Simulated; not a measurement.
Am66+, configuration [Ar] 3d10 4s1 (the NIST ground configuration).

All-electron calculation, scalar-relativistic Kohn-Sham, Slater X-alpha with alpha = 0.819, spin-unpolarised, spherical densities, point nucleus. Program: a radial shooting solver on a logarithmic mesh with Libxc functionals.

Energy parts (hartree):
total: -26507.5074
kinetic: 32346.0218
electron-nucleus: -62378.0616
Hartree: 3910.7495
exchange: -386.2170

Orbitals (lengths in bohr, moments of r in powers of bohr; <r^-3> diverges for s and p1/2; r(90%) holds 90 % of the orbital's charge):
orbital  occ.  eigenvalue (hartree)  <r^-3>      <r^2>  r(90%)
1s          2             -4783.485       -  0.0002378  0.0241
2s          2             -1032.999       -   0.003521  0.0850
2p          6             -876.2025   55090   0.003200  0.0836
3s          2             -371.7308       -    0.02175   0.202
3p          6             -327.8950   14280    0.02327   0.211
3d         10             -293.8725    1553    0.01907   0.197
4s          1             -185.7581       -    0.08204   0.382

The highest occupied level is 4s at -5054.7 eV. Summed over all electrons, <r^2> = 0.4826 bohr^2, which gives a Langevin (diamagnetic) susceptibility term of -0.382 x 10^-6 cm^3/mol.

Run time: the run behind this took 0.11 s (wall time) on one thread (processor not recorded).
